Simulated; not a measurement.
Cl2NbO (SMILES [O]=[Nb]([Cl])[Cl]), doublet, at a GFN2-xTB geometry (such geometries of metal compounds can be far from the true shape) (the multiplicity is a formal guess) (core potentials on Nb).

The program was given this input:
Input:
```yaml
crystal:
  periodic: [false, false, false]
  atoms:
    - {symbol: Nb, position_ang: [0.25310474, -0.11572871, -0.06124774]}
    - {symbol: O, position_ang: [1.74032183, -0.79573852, -0.42113304]}
    - {symbol: Cl, position_ang: [-0.64095868, -0.42176190, 1.89208849]}
    - {symbol: Cl, position_ang: [-0.78844539, 1.07533749, -1.54619311]}
basis:
  gaussian:
    orbitals: def2-QZVP.json
hamiltonian:
  xc: hf
magnetization: {spin_polarized: true, initial_magnetization: 1}
```
The basis file holds def2-QZVP in the JSON format of the Basis Set Exchange.

### Question
What does this run give for the number of basis functions, <S^2>, total energy?

### Answer

```yaml
number_of_basis_functions: 269
"<S^2>": 0.772
total_energy: -1050.4903 Eh
```

### Question
Roughly what does it cost on one core?

### Answer
about 110 core-seconds (a rough figure).
